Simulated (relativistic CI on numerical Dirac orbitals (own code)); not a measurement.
Radial parameters of Fr LXIV

Calculated at this level of theory: Dirac-Coulomb-Breit CI, orbitals from a KLI potential per configuration, model QED (radiative potential, 1s self-energy scaled to tabulated hydrogen-like ionisation energies), unscaled Slater integrals (own radial code, finite nucleus).

Slater integrals F^k, G^k are unscaled and averaged over j, outside the closed core [Ne]; ζ comes from projecting the Hamiltonian with its Breit term on Σ l·s of the shell.

- 3s2.3p6.3d6: F^2(3d,3d) = 731180, F^4(3d,3d) = 472350, ζ(3d) = 490540 cm⁻¹; <r>(3d) = 0.1397, <r^2>(3d) = 0.02261 (bohr units).
- 3s2.3p5.3d7: ζ(3p) = 3.8658e+06, F^2(3d,3d) = 730380, F^4(3d,3d) = 471810, F^2(3p,3d) = 633920, G^1(3p,3d) = 673750, G^3(3p,3d) = 449340, ζ(3d) = 487490 cm⁻¹; <r>(3p) = 0.1547, <r^2>(3p) = 0.02784, <r>(3d) = 0.1398, <r^2>(3d) = 0.02266 (bohr units).
- 3s2.3p4.3d8: F^2(3p,3p) = 625710, ζ(3p) = 3.8645e+06, F^2(3d,3d) = 729560, F^4(3d,3d) = 471250, F^2(3p,3d) = 633550, G^1(3p,3d) = 673790, G^3(3p,3d) = 449240, ζ(3d) = 484460 cm⁻¹; <r>(3p) = 0.1548, <r^2>(3p) = 0.02787, <r>(3d) = 0.14, <r^2>(3d) = 0.0227 (bohr units).

Question: Give the Racah parameters of the d shell in 3s2.3p6.3d6.

Answer: B = F²/49 − 5F⁴/441 = 9567 cm⁻¹ and C = 35F⁴/441 = 37488 cm⁻¹.

Averages of the first 10 configurations, taken without configuration mixing, which lowers the lowest level and can move excited configurations by several eV; other configurations of the list can lie among them:

```csv
Configuration,Parity,States,Average energy above the lowest level (eV)
3s2.3p6.3d6,even,210,255.7
3s2.3p5.3d7,odd,720,1014.5
3s2.3p4.3d8,even,675,1783.5
3s.3p6.3d7,even,240,1798.0
3p6.3d8,even,45,3354.1
3s.3p5.3d8,odd,540,2554.7
3s2.3p6.3d5.4s,even,504,2936.2
3s2.3p6.3d5.4p,odd,1512,3235.5
3s2.3p4.3d7.4s,even,3600,4440.3
3s2.3p6.3d5.4d,even,2520,3530.2
```

Time and hardware: the calculation behind this needed 1.7 s (wall time) on one thread (processor not recorded).
